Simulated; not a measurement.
Consider the cleavage of the Si–Si bond: `N=C[SiH2][SiH2]N` + NH₃ → `N=C[SiH2]N` + `N[SiH3]`.

Program: an electronic-structure code. Geometries: PBE0-D4/def2-TZVP. ΔE: electronic, gas phase. CBS: MP2 limit from def2 TZ/QZ plus the TZ coupled-cluster correction, frozen cores. This one scheme is used for every species. Each species was taken in one conformer, which may not be the lowest.

```csv
species,CCSD(T)/CBS(def2) energy (Eh)
`N=C[SiH2][SiH2]N`,-730.42335
NH₃,-56.50880
`N=C[SiH2]N`,-440.14310
`N[SiH3]`,-346.80422
```

Question: Work out ΔE.

Answer: ΔE = (-440.14310) + (-346.80422) − (-730.42335) − (-56.50880) = -0.01517 Eh = -0.41 eV.

Largest T1 diagnostic among the species: 0.013.

The D4 term adds +0.09 eV with B3LYP and +0.05 eV with PBE0; it sums over pairs of atoms, weighted by their polarisabilities, and B3LYP, whose exchange is more repulsive, gets the larger term. From PBE to PBE0 (25 % exact exchange), in def2-TZVPP and without D4, ΔE moves by −0.06 eV.

B3LYP here is the variant with VWN-RPA as its local correlation; programs differ in this.

Wall-clock times of runs on species here (4 to 13 atoms): PBE0-D4/def2-TZVPP single point (4 runs), 0.46 to 3.9 s each; CCSD(T)/def2-TZVPP single point (4 runs), 1.6 s to 3.9 min each. They ran on 2 to 4 threads of various AMD EPYC and Arm Neoverse processors. The hosts were shared, and the program was a development build.
